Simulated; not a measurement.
Gas-phase reaction R1 → P1, each structure at its B3LYP-D3(BJ)/def2-TZVP stationary point, reached from a drawn start; harmonic modes at that level show minima.
P1, CH4O2 (SMILES OCO) (charge 0, multiplicity 1):
```csv
atom,x (Å),y (Å),z (Å)
O,-1.0448,0.5587,0.3164
C,-0.0886,-0.4028,-0.0564
O,1.1985,0.1405,-0.2184
H,-1.1009,1.2165,-0.3875
H,-0.3268,-0.8640,-1.0180
H,-0.1172,-1.1557,0.7352
H,1.4797,0.5069,0.6289
```
R1, CH4O2 (SMILES C=O.O) (charge 0, multiplicity 1, Z-matrix in Å and degrees):
```
C
O 1 1.2019
H 1 1.1046 2 122.20
H 1 1.1058 3 115.79 2 179.65
O 1 2.8229 3 82.39 4 90.75
H 5 0.9628 1 132.74 3 -147.44
H 5 0.9643 6 105.51 1 80.37
```

P less R. No zero-point or thermal terms. One arrangement of each flexible species, with no search for the lowest. No counterpoise correction.

Cores are frozen in the correlated methods.

The values were computed with an electronic-structure code (Gaussian orbitals). Each number belongs to the level named beside it.

Total energies in hartree:

```
structure  PBE/def2-TZVPPD  B3LYP/def2-TZVPPD  CCSD(T)/aug-cc-pVQZ
---------  ---------------  -----------------  -------------------
P1             -190.828165        -191.044503          -190.758591
R1             -190.808327        -191.028527          -190.740750
```

**Question.** Work out the reaction energy at each level in meV (1 hartree = 27211.38625 meV), and say how far PBE/def2-TZVPPD lies from CCSD(T)/aug-cc-pVQZ.

**Answer.** 
- PBE/def2-TZVPPD: (-190.828165) − (-190.808327) = -0.019838 hartree = -539.8 meV
- B3LYP/def2-TZVPPD: (-191.044503) − (-191.028527) = -0.015976 hartree = -434.7 meV
- CCSD(T)/aug-cc-pVQZ: (-190.758591) − (-190.740750) = -0.017841 hartree = -485.5 meV
PBE/def2-TZVPPD less CCSD(T)/aug-cc-pVQZ: -54.3 meV. CCSD(T)/aug-cc-pVQZ is the level counted from, the highest shown, and no exact or measured value.

The program is a code for electronic structure.
